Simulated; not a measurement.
CH$_{4}$ClFSSn, SMILES `FC[S][SnH2][Cl]`, relaxed with RKS PBE0-D4/def2-TZVP from a PBE-D4/def2-SVP geometry. The force threshold is 0.005 eV/Å; the program also tests the step.

Total charge 0; spin multiplicity 1. Sn: def2 effective core potential.

Start:

```xyz
9

F    -0.394    1.567    1.244
C    -0.026    1.620   -0.083
S     1.384    0.516   -0.470
Sn    0.292   -1.588    0.111
Cl   -1.844   -1.464   -0.938
H     0.322    2.645   -0.335
H    -0.900    1.341   -0.708
H    -0.019   -1.765    1.796
H     1.184   -2.871   -0.616
```

(1) How much energy does the relaxation release, and in how many steps? (An estimate is asked.)

(2) Which bonds change most? (Estimate.)

(3) Give the relaxed structure. (Best estimate.)

Results:

(1) The calculation gave: 6.23 kJ/mol, in 10 steps, 1 of them rejected.

(2) The calculation gave: S3–Sn4 from 2.441 to 2.393 Å; Sn4–Cl5 from 2.382 to 2.335 Å; C2–S3 from 1.832 to 1.803 Å; Sn4–H9 from 1.724 to 1.699 Å.

(3) Computed: 
```xyz
9

F    -0.258    1.653    1.290
C    -0.017    1.614   -0.062
S     1.327    0.490   -0.489
Sn    0.272   -1.580    0.079
Cl   -1.787   -1.549   -1.022
H     0.301    2.605   -0.390
H    -0.940    1.322   -0.565
H    -0.102   -1.713    1.730
H     1.205   -2.842   -0.570
```

Wall time of a run on this molecule (9 atoms): PBE0-D4/def2-TZVP relaxation, 91 s. It ran on 4 threads of Arm Neoverse N1. The host was shared with other jobs. The program was a development build.
